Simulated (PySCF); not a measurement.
Rows and methods have been separated. Pair them.

Compound: C6H9N.
SMILES: `N#CC1CCCC1`

The closed-shell ground state was solved 7 times with PySCF (density fitting, gas phase), always with PBE0, in these basis sets: 6-311+G(2d,p), 6-31G, 6-31G*, STO-3G, aug-cc-pVDZ, def2-TZVP and pcSseg-1. Geometry: PBE0-D3(BJ)/def2-SVP, one conformer, isolated molecule.

```csv
row,total energy (Eh),HOMO (eV),LUMO (eV),dipole (D)
P,-288.3696,-8.89,1.16,4.23
Q,-288.4836,-8.94,-0.38,4.43
R,-284.9646,-7.39,4.33,3.32
S,-288.5505,-8.94,0.41,4.40
T,-288.4464,-8.72,1.17,4.20
U,-288.5285,-8.97,-0.12,4.45
V,-288.4130,-9.00,0.51,4.31
```

Which basis belongs to which row?

P = 6-31G, Q = aug-cc-pVDZ, R = STO-3G, S = def2-TZVP, T = 6-31G*, U = 6-311+G(2d,p), V = pcSseg-1. From the lowest total energy up: def2-TZVP (271 functions) 0 eV; 6-311+G(2d,p) (243 functions) +0.60 eV; aug-cc-pVDZ (242 functions) +1.82 eV; 6-31G* (116 functions) +2.83 eV; pcSseg-1 (164 functions) +3.74 eV; 6-31G (81 functions) +4.92 eV; STO-3G (44 functions) +97.58 eV.

Run times: 7 timed runs behind this (inputs of 16 atoms) needed 3.5 to 48 s of wall time each (median 16 s), on one thread (processor not recorded). Of these: PBE0/STO-3G NMR shielding, 3.5 s; PBE0/def2-TZVP NMR shielding, 48 s. Each time covers all that its run computed.
